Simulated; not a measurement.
Task: All-electron atom: the neptunium ion Np+ in [Rn] 5f4 6d1 7s1. Method: Dirac Kohn-Sham, Slater X-alpha with alpha = 0.903, spin-unpolarised, spherical densities, finite nucleus; open shells fill j = l - 1/2 first; Fermi nuclear charge, rms radius 5.7436 fm; computed with a radial shooting solver on a logarithmic mesh with Libxc functionals. Some entries of the table are withheld. Estimate them.

orbital,occ.,eigenvalue (eV),<r> (bohr),<1/r> (bohr^-1)
1s1/2,2,-119040.0,0.01343,124.9
2s1/2,2,-22390.44,0.05553,31.70
2p1/2,2,-21648.03,0.04483,31.72
2p3/2,4,-17583.29,0.05519,23.12
3s1/2,2,-5696.019,0.1445,11.54
3p1/2,2,(1),0.1355,11.46
3p3/2,4,(2),0.1541,9.187
3d3/2,4,-3843.895,0.1327,(3)
3d5/2,6,-3653.283,0.1382,(4)
4s1/2,2,-1474.523,0.3134,4.958
4p1/2,2,-1315.094,(5),4.855
4p3/2,4,-1067.179,(6),4.070
4d3/2,4,-809.6057,0.3434,3.896
4d5/2,6,-763.8913,0.3543,3.736
4f5/2,6,(7),0.3415,3.479
4f7/2,8,(8),0.3468,3.419
5s1/2,2,-337.8130,0.6493,2.216
5p1/2,2,-274.6463,0.6734,(9)
5p3/2,4,-214.5303,0.7520,(10)
5d3/2,4,-120.9076,0.8368,1.595
5d5/2,6,-111.8774,0.8644,1.534
6s1/2,2,-58.4489,1.423,0.9398
6p1/2,2,-39.7680,1.582,0.8358
6p3/2,4,-29.6882,1.815,0.7119
5f5/2,4,-13.7562,1.310,1.017
5f7/2,0,-12.6806,1.347,0.9907
7s1/2,1,-10.0498,3.573,0.3528
6d3/2,1,-9.3155,(11),0.4746
6d5/2,0,-8.6083,(12),0.4509

Result: 
(1) 3p1/2 eigenvalue (eV): -5348.396
(2) 3p3/2 eigenvalue (eV): -4407.092
(3) 3d3/2 <1/r> (bohr^-1): 9.096
(4) 3d5/2 <1/r> (bohr^-1): 8.640
(5) 4p1/2 <r> (bohr): 0.3111
(6) 4p3/2 <r> (bohr): 0.3477
(7) 4f5/2 eigenvalue (eV): -424.0805
(8) 4f7/2 eigenvalue (eV): -411.9411
(9) 5p1/2 <1/r> (bohr^-1): 2.108
(10) 5p3/2 <1/r> (bohr^-1): 1.814
(11) 6d3/2 <r> (bohr): 2.691
(12) 6d5/2 <r> (bohr): 2.822

Cost: the calculation behind this took 0.33 s of wall time on one thread (processor not recorded).
